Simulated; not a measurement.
Reactions of CH9NSi2 (`N[SiH2]C[SiH3]`).

Calculated with an electronic-structure code (gas phase, PBE0-D4/def2-TZVP geometries, no zero-point term in ΔE). CCSD(T)/CBS adds triple-zeta CCSD(T) − MP2 to the extrapolated MP2 energy (def2 sets, frozen cores). This one scheme is used for every species. DFT in def2-TZVPP. def2 core potentials past Kr. For Se, Te outer-core shells are correlated without core-valence functions, which leaves a few kJ/mol of doubt a bond. Scalar relativity is left out up to krypton. Each species was taken in one conformer, which may not be the lowest.

```json
{"reaction": "`N[SiH2]C[SiH3]` + `N=C(F)S[SiH2]F` → `N=C(F)S[SiH2]N` + `F[SiH2]C[SiH3]`", "CCSD(T)/CBS(def2) (eV)": "-0.16"}
{"reaction": "`N[SiH2]C[SiH3]` + H–F → `F[SiH2]C[SiH3]` + NH₃", "CCSD(T)/CBS(def2) (eV)": "-0.92"}
{"reaction": "`N[SiH2]C[SiH3]` → `NC[SiH2][SiH3]`", "CCSD(T)/CBS(def2) (eV)": "1.53"}
{"reaction": "`N[SiH2]C[SiH3]` + H₂Te → `[SiH3]C[SiH2][TeH]` + NH₃", "CCSD(T)/CBS(def2) (eV)": "-0.22"}
{"reaction": "`N[SiH2]C[SiH3]` + `[AlH3]` → `[AlH2][SiH2]C[SiH3]` + NH₃", "CCSD(T)/CBS(def2) (eV)": "0.36"}
{"reaction": "`N[SiH2]C[SiH3]` + `[SiH3]S` → `[SiH3]CS[SiH3]` + `N[SiH3]`", "CCSD(T)/CBS(def2) (eV)": "?"}
{"reaction": "`N[SiH2]C[SiH3]` + `CNCC=S` → `[SiH3]C[SiH2]C=S` + `CNCN`", "CCSD(T)/CBS(def2) (eV)": "0.91"}
{"reaction": "`N[SiH2]C[SiH3]` → `NC[SiH3]` + `[SiH2]`", "CCSD(T)/CBS(def2) (eV)": "?"}
{"reaction": "`N[SiH2]C[SiH3]` + `NBC[SiH2]Cl` → `N[SiH2]C[SiH2]N` + `BC[SiH2]Cl`", "CCSD(T)/CBS(def2) (eV)": "?"}
{"reaction": "`N[SiH2]C[SiH3]` + `C[SeH]` → `[SiH3]C[SiH2][SeH]` + CH₃NH₂", "CCSD(T)/CBS(def2) (eV)": "0.17"}
```

Q: Fill in the missing values. (An estimate is asked.)

A: The calculation gave: `N[SiH2]C[SiH3]` + `[SiH3]S` → `[SiH3]CS[SiH3]` + `N[SiH3]`: +0.71 eV; `N[SiH2]C[SiH3]` → `NC[SiH3]` + `[SiH2]`: +3.99 eV; `N[SiH2]C[SiH3]` + `NBC[SiH2]Cl` → `N[SiH2]C[SiH2]N` + `BC[SiH2]Cl`: +0.90 eV.

Largest T1 diagnostic: 0.014, for `[SiH2]`.

Wall-clock times of runs on species here (2 to 15 atoms): PBE0-D4/def2-TZVPP single point (25 runs), 0.15 to 8.5 s each on 2 to 4 threads, plus one NVIDIA H100 GPU for one of the runs; PBE0-D4/def2-TZVP vibrational analysis (20 runs), 0.9 s to 6.3 min each on 2 to 4 threads. They ran on various AMD EPYC, Arm Neoverse and Intel Xeon processors (where recorded). Some hosts and some GPUs were shared, and the program was a development build.
